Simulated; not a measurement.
`[F][Ga]([F])[Br]` and `C[CH2][Ga]([F])[F]` differ in one atom or group.

PBE0-D4/def2-TZVP geometries, multiplicity 1. Each molecule was computed in one conformer, which needn't be the lowest.

Scalar relativity is left out up to krypton.

```
                                      property  `[F][Ga]([F])[Br]`
            HOMO energy (PBE0/def2-TZVPP) / eV               -9.42
           LUMO energy (B3LYP/def2-TZVPP) / eV               -2.59
size of the dipole moment (PBE/def2-TZVPP) / D                1.33
          HOMO–LUMO gap (PBE0/def2-TZVPP) / eV                7.22
zero-point energy (PBE0-D4/def2-TZVP) / kJ/mol                13.4
             LUMO energy (PBE/def2-TZVPP) / eV               -3.17
```

What does the change do to each property? (Best estimate.)

Computed: 
```
                                      property  `C[CH2][Ga]([F])[F]`  shift
            HOMO energy (PBE0/def2-TZVPP) / eV                 -8.90   0.52
           LUMO energy (B3LYP/def2-TZVPP) / eV                 -1.11   1.48
size of the dipole moment (PBE/def2-TZVPP) / D                  3.66   2.33
          HOMO–LUMO gap (PBE0/def2-TZVPP) / eV                  8.18   0.96
zero-point energy (PBE0-D4/def2-TZVP) / kJ/mol                 181.6  168.2
             LUMO energy (PBE/def2-TZVPP) / eV                 -1.66   1.51
```

With PBE0 the HOMO rises by 0.52 eV and the LUMO rises by 1.48 eV, so the gap widens by about 0.96 eV. PBE moves the HOMO by 0.50 eV and ωB97M-V by 0.54 eV. The zero-point energy changes by 168.2 kJ/mol with +18 modes. Dipoles are sizes alone; their direction can turn.

B3LYP here is the variant with VWN-RPA as its local correlation; programs differ in this.

Spin–orbit coupling is left out; it splits and shifts lone-pair levels of the heavy atoms by tenths of an eV.

Positive LUMOs are unbound, so they and the gaps depend on the basis.

Wall times of runs on species here (4 to 10 atoms): PBE0-D4/def2-TZVPP single point (2 runs), 2.2 to 3.1 s each; B97M-V/def2-TZVPP single point (2 runs), 4.7 to 11 s each; wB97M-V/def2-TZVPP single point (2 runs), 7.5 to 12 s each; PBE0-D4/def2-TZVP relaxation (2 runs), 19 to 52 s each; PBE0-D4/def2-TZVP vibrational analysis (2 runs), 22 s to 2.6 min each. They ran on 2 to 4 threads of Arm Neoverse V1 (where recorded). Some hosts were shared, so the times are rough. The program was a development build.
